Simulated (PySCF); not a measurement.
Species: C4H3O4S (charge -1).
Numbering: `[O:1]=[S:2](=[O:3])([O-:4])[c:5]1[cH:6][cH:7][cH:8][o:9]1` (hydrogens: H10 on C6; H11 on C7; H12 on C8)

The same species was optimised twice, with GFN2-xTB and with PBE0-D3(BJ)/def2-SVP (PySCF), and the same property calculations (PySCF, gas phase) were run on both structures.

```
     coordinate  GFN2-xTB  PBE0-D3(BJ)/def2-SVP  change
      S2–C5 (Å)     1.824                 1.803  -0.021
      O1=S2 (Å)     1.458                 1.475  +0.017
      S2=O3 (Å)     1.457                 1.473  +0.016
      S2–O4 (Å)     1.457                 1.473  +0.016
      C6–C7 (Å)     1.418                 1.430  +0.012
      C5–O9 (Å)     1.341                 1.351  +0.010
      C5–C6 (Å)     1.362                 1.367  +0.005
      C7–C8 (Å)     1.361                 1.365  +0.004
      C8–O9 (Å)     1.346                 1.347  +0.001
   O1–S2–C5 (°)     102.8                 101.4    -1.4
   O1–S2–O3 (°)     114.6                 115.2    +0.6
   O1–S2–O4 (°)     114.5                 115.1    +0.6
   S2–C5–C6 (°)     130.1                 130.5    +0.4
   C5–O9–C8 (°)     107.5                 107.8    +0.3
   O3–S2–C5 (°)     104.1                 103.9    -0.2
   C6–C5–O9 (°)     110.1                 109.9    -0.2
   S2–C5–O9 (°)     119.8                 119.6    -0.2
O1–S2–C5–C6 (°)        -1                    -1       0
```

Rotational constants: A = 3375, B = 1077, C = 966.8 MHz (GFN2-xTB) against A = 3307, B = 1084, C = 970.4 MHz (PBE0-D3(BJ)/def2-SVP). Point groups within 0.08 Å: Cs and Cs.

On the GFN2-xTB structure: HOMO (eV) -2.30 [PBE0/pcSseg-1]; LUMO (eV) 3.73 [PBE0/pcSseg-1]; GIAO shielding of O1/O3/O4 (mean) (ppm) 99.9 [PBE0/pcSseg-1]; GIAO shielding of S2 (ppm) 197.7 [PBE0/pcSseg-1]; GIAO shielding of C5 (ppm) 10.6 [PBE0/pcSseg-1]; GIAO shielding of C6 (ppm) 78.2 [PBE0/pcSseg-1]; GIAO shielding of C7 (ppm) 73.0 [PBE0/pcSseg-1]; GIAO shielding of C8 (ppm) 47.4 [PBE0/pcSseg-1]; GIAO shielding of O9 (ppm) 31.9 [PBE0/pcSseg-1].

Q: What do these properties become on the PBE0-D3(BJ)/def2-SVP structure?

A: 
| property | level | on GFN2-xTB | on PBE0-D3(BJ)/def2-SVP | change |
| --- | --- | --- | --- | --- |
| HOMO (eV) | PBE0/pcSseg-1 | -2.30 | -2.34 | -0.04 |
| LUMO (eV) | PBE0/pcSseg-1 | 3.73 | 3.67 | -0.06 |
| energy, GFN2-xTB geometry as zero (kcal/mol) | PBE0/pcSseg-1 | 0.0 | -1.3 | -1.3 |
| GIAO shielding of O1/O3/O4 (mean) (ppm) | PBE0/pcSseg-1 | 99.9 | 89.8 | -10.1 |
| GIAO shielding of S2 (ppm) | PBE0/pcSseg-1 | 197.7 | 186.6 | -11.1 |
| GIAO shielding of C5 (ppm) | PBE0/pcSseg-1 | 10.6 | 10.3 | -0.3 |
| GIAO shielding of C6 (ppm) | PBE0/pcSseg-1 | 78.2 | 75.7 | -2.5 |
| GIAO shielding of C7 (ppm) | PBE0/pcSseg-1 | 73.0 | 72.3 | -0.7 |
| GIAO shielding of C8 (ppm) | PBE0/pcSseg-1 | 47.4 | 45.9 | -1.5 |
| GIAO shielding of O9 (ppm) | PBE0/pcSseg-1 | 31.9 | 27.7 | -4.2 |

The heavy atoms differ by 0.018 Å rms after alignment. Among bonds between heavy atoms S2–C5 changes most (-0.021 Å). Changes are differences of the printed values. Neither structure is proved a minimum here. Geometry: PBE0-D3(BJ)/def2-SVP; no solvent, vibrations or thermal averaging. The geometry's basis has no diffuse functions, a weakness for an anion.

Shape of the structure used: `[O:1]=[S:2](=[O:3])([O-:4])[c:5]1[cH:6][cH:7][cH:8][o:9]1`: O1–S2–C5–C6 -1°.

Wall time of the runs with 12 atoms in the input: PBE0/pcSseg-1 NMR shielding (2 runs), 22 to 25 s each; PBE0-D3(BJ)/def2-SVP geometry optimisation, 57 s. They ran on one thread (processor not recorded). The times give a sense of scale, and aren't a controlled comparison.
